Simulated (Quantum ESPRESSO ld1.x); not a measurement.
The numbers below are computed, except where a source is named.
The nobelium ion No20+, configuration [Hg] 6p2 (not the ground configuration). Level of theory: scalar-relativistic Kohn-Sham, LDA (Slater exchange, VWN5 correlation), spin-polarised, spherical densities, point nucleus; open shells are filled with parallel spins first (ld1.x of Quantum ESPRESSO 7.5).

Normalised radial functions P(r) = r R(r), r in bohr:

r         5d down    5f up
0.002304   0.0005   0.0000
0.003049   0.0010   0.0000
0.004034   0.0020   0.0000
0.005338   0.0041   0.0000
0.007062   0.0084   0.0001
0.009344   0.0169   0.0003
0.01236    0.0333   0.0008
0.01636    0.0641   0.0021
0.02165    0.1186   0.0055
0.02864    0.2077   0.0139
0.03789    0.3374   0.0333
0.05014    0.4922   0.0755
0.06634    0.6127   0.1582
0.08778    0.5840   0.3001
0.1161     0.2848   0.5001
0.1537    -0.2708   0.7015
0.2033    -0.7847   0.7675
0.269     -0.7726   0.5312
0.3559    -0.0288  -0.0577
0.471      0.9858  -0.7951
0.6231     1.4692  -1.2759
0.8245     1.1438  -1.2165
1.091      0.5135  -0.7482
1.443      0.1241  -0.2777
1.91       0.0138  -0.0538
2.527      0.0006  -0.0044
3.344      0.0000  -0.0001

5d down: eigenvalue -589.69 eV, 2 radial nodes at r = 0.135, 0.359 bohr, <r> = 0.663 bohr, 90 % of the charge inside 0.944 bohr. 5f up (empty): eigenvalue -428.64 eV, 1 radial node at r = 0.348 bohr, <r> = 0.750 bohr, 90 % of the charge inside 1.09 bohr.

Run time: the calculation behind this took 1.1 s (wall time) on one thread of Intel Xeon at 2.6 GHz. The host was shared with other jobs, which can slow a run.
